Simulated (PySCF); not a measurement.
Molecule: SMILES [O]=[Mn](=[O])(=[O])[Cl], ClMnO₃.

Molfile (atoms numbered from 1):
```
ClMnO3
     RDKit          3D

  5  4  0  0  0  0  0  0  0  0999 V2000
   -0.5327    1.3427   -0.6568 O   0  0  0  0  0  0  0  0  0  0  0  0
   -0.1374    0.0224    0.0163 Mn  0  0  0  0  0  7  0  0  0  0  0  0
   -0.8791   -1.1634   -0.6113 O   0  0  0  0  0  0  0  0  0  0  0  0
   -0.3618    0.0823    1.5323 O   0  0  0  0  0  0  0  0  0  0  0  0
    1.9283   -0.2783   -0.3148 Cl  0  0  0  0  0  0  0  0  0  0  0  0
  1  2  2  0
  2  3  2  0
  2  4  2  0
  2  5  1  0
M  END
```

Geometry PBE0-D3(BJ)/def2-SVP throughout; GIAO in PySCF 2.14, gas phase, one conformer, non-relativistic; equivalent atoms averaged; functional PBE0.

Task: How do the absolute shieldings σ depend on the basis set? (ppm; last column core-seconds on shared hosts with different chips, so compare them loosely)

Result: 
```
  basis set  functions  O1/O3/O4      Mn2     Cl5  core-s
     STO-3G         42    -604.5  -1578.4  1224.4     4.2
      6-31G         67   -1461.1  -4288.6   475.2     7.3
   pcSseg-0         67   -1623.6  -4466.1   414.9      13
   def2-SVP         91   -1435.7  -4341.2   467.1     8.4
     6-31G*         94   -1336.4  -4240.5   530.8      11
    cc-pVDZ        103   -1388.4  -4635.8   528.6      12
   pcSseg-1        120   -1514.6  -4663.3   474.1      18
aug-cc-pVDZ        155   -1356.2  -4780.1   533.7      40
  def2-TZVP        175   -1438.5  -4605.5   488.2      25
    cc-pVTZ        192   -1410.4  -4708.2   524.8      46
   pcSseg-2        224   -1470.5  -4719.8   499.1      41
```

Task: Which nucleus moves most, in ppm?

Result: Mn2 (Mn bonded to Cl, 3 O): from -4780.1 ppm with aug-cc-pVDZ to -1578.4 ppm with STO-3G. The smallest spread is 809.5 ppm, at Cl5.

Task: Taking the largest basis, pcSseg-2 (224 functions), as the yardstick, rank the others by their worst heavy-atom deviation.

Result: pcSseg-1 56.5 ppm (120 functions), cc-pVTZ 60.1 ppm (192 functions), cc-pVDZ 84.0 ppm (103 functions), aug-cc-pVDZ 114.3 ppm (155 functions), def2-TZVP 114.3 ppm (175 functions), pcSseg-0 253.7 ppm (67 functions), def2-SVP 378.6 ppm (91 functions), 6-31G 431.2 ppm (67 functions), 6-31G* 479.3 ppm (94 functions), STO-3G 3141.4 ppm (42 functions).

A small basis that lands close on one nucleus may do so by chance; judge by the trend and by all nuclei.

Hardware for the timed runs behind this: one thread of Intel Xeon Platinum 8375C (where recorded). Some machines were shared with other jobs.
